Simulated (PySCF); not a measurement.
**Finite-field polarisability of P (phosphorus, neutral)**

[Ne] 3s2 3p3, high-spin 4S determinant. All numbers are calculated (PySCF 2.14, the non-relativistic Hamiltonian (point nucleus), in dyall-acv3z (19s12p6d4f, 113 functions)). Frozen: [Ne]. Energy changes in a uniform field (μhartree):

| axis | F (au) | HF | MP2 | CCSD | CCSD(T) |
| --- | --- | --- | --- | --- | --- |
| x | 0.0028 | -99.638 | -98.143 | -97.870 | -98.094 |
| x | 0.0056 | -398.793 | -392.828 | -391.730 | -392.632 |

Q: Derive α along x at CCSD(T) from the two fields.

A: With ΔE = −αF²/2 − γF⁴/24, α = −(16 ΔE(F) − ΔE(2F))/(6F²) = 25.02 bohr³.

Q: And the mean polarisability at each level?

A: HF 25.41, MP2 25.03, CCSD 24.96, CCSD(T) 25.02 bohr³. Reference: 25 ± 1 bohr³ (recommended; Schwerdtfeger and Nagle, table of static dipole polarizabilities (2023 update)).
